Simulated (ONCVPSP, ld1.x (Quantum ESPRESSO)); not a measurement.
## Hardness and transferability of assorted potentials

Generated with ld1.x 7.5 (TM, RRKJ, ultrasoft, PAW), atompaw 4.2 or ONCVPSP 4.0.1. The cutoff is in Ry: for ld1.x and atompaw files where the sum of valence levels is converged to 10 mRy in a Bessel basis, for ONCV files where the hardest occupied wave has 1 mHa per electron of residual kinetic energy. The error is the largest all-electron minus pseudo excitation energy over each file’s own test configurations (ionisations up to +4, promotions, holes and added fractions of an electron), all of which were solved. The labels leave out finer settings (local radius, basis sizes, second energies), which also bear on the numbers. Spin-polarised tests are not counted. The rows are a selection from randomly drawn settings: files with unsolved tests, undetermined cutoffs or missed reference levels are left out.

A true bound ghost makes a file unfit for plane-wave use even where its test errors are small: the radial tests pick states by their node count and pass the ghost by.

```csv
element,potential,cutoff (Ry),largest error (meV),bound ghosts
N,"ONCV, PBE, scalar-relativistic, rc 1.15/1.95 (sp), local smoothed, core correction yes, reference 2s1.75 2p3.25, qcut 7.4/5.7, projectors 2/2",50,+2748,none
Se,"ONCV, PBE, scalar-relativistic, rc 1.00/1.20/0.85 (spd), local smoothed, core correction yes, reference 3s2 3p6 3d10 4s2 4p1, qcut 9.4/10.1/20.4, projectors 2/3/3",312,+9.6,none
Kr,"ONCV, LDA (Perdew-Wang 92), scalar-relativistic, rc 0.90/0.80/0.65 (spd), local smoothed, core correction no, reference 3s2 3p6 3d10 4s2 4p6, qcut 16.3/19.2/28.7, projectors 3/2/2",565,-6.4,none
W,"ONCV, PBE, scalar-relativistic, rc 1.95/1.55/2.70 (spd), local smoothed, core correction yes, reference 5s2 5p6 5d4 6s1, qcut 6.5/8.8/4.8, projectors 2/2/1",54,-11,none
Fr,"ONCV, PBE, fully relativistic, rc 3.30/3.50/3.75 (spd), local smoothed, core correction no, reference 6s2 6p6 7s1, qcut 4/3.5/2.7, projectors 2/2/1",8,-26,none
Fr,"ONCV, PBEsol, scalar-relativistic, rc 3.15/2.75/3.45 (spd), local smoothed, core correction yes, reference 6s2 6p6 7s1, qcut 4.8/5.1/2.4, projectors 3/2/2",17,-16,none
Md,"ONCV, PBEsol, fully relativistic, rc 2.20/2.40/2.30/0.95 (spdf), local smoothed, core correction yes, reference 5f13 6s2 6p6 7s1 7p1, qcut 7.2/5.4/5/13.3, projectors 2/2/3/1",181,-37,"s, p3/2, p1/2"
```

Question: Fill in the row for Tc: ultrasoft, LDA (PZ), scalar-relativistic, rc 2.90/3.00/1.65 (spd), local smoothed, core correction no, reference 4d5 5s0.5 5p0.

Answer: cutoff 40 Ry, largest error -208 meV, bound ghosts: s.

Question: Fill in the row for Po: ONCV, PBEsol, scalar-relativistic, rc 1.55/1.25/1.75 (spd), local smoothed, core correction yes, reference 5s2 5p6 5d10 6s1 6p5, qcut 8.2/12.8/7.3, projectors 2/3/2.

Answer: cutoff 107 Ry, largest error -14 meV, bound ghosts: none.

Time and hardware: 9 timed runs behind this took 1.7 to 9.7 s of wall time each (median 5.2 s), on one thread (processor not recorded).
